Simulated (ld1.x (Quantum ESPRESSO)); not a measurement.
**Po (Z = 84): ultrasoft pseudisation with revPBE, fully relativistic reference atom.**

* Element: Po
* Generator: ld1.x (Quantum ESPRESSO) 7.5
* Type: ultrasoft
* Functional: revPBE
* Relativity: fully relativistic
* Frozen core: [Xe] 4f14 5d10
* Valence charge: 6
* Reference configuration: 6s2 6p4
* Partial waves: 6s (bound): rcut 1.45, rcutus 1.70 bohr; 6s channel at -0.35 Ry: rcut 1.45, rcutus 1.70 bohr; 6p (bound): rcut 2.25, rcutus 2.70 bohr; 6p channel at 0.05 Ry: rcut 2.25, rcutus 2.70 bohr
* Local potential: all-electron potential smoothed inside 2.05 bohr (lloc = -1)
* Core correction: none
* Augmentation charge: built from norm-conserving waves at rcut, not smoothed further

Open shells are filled in proportion to 2j + 1 (rel_dist='average').

Q: Does the generator finish with these settings?

A: No. ld1.x (Quantum ESPRESSO) 7.5 stopped with "run_pseudo: Errors in PS-KS equation": the pseudo-atom solver did not find the valence states with the expected number of nodes, which is the usual sign of a ghost state. Before that it printed "Warning: n=1, l=0 expected 0 nodes, found 1".

The calculation behind this lasted 0.75 s of wall time on one thread (processor not recorded).
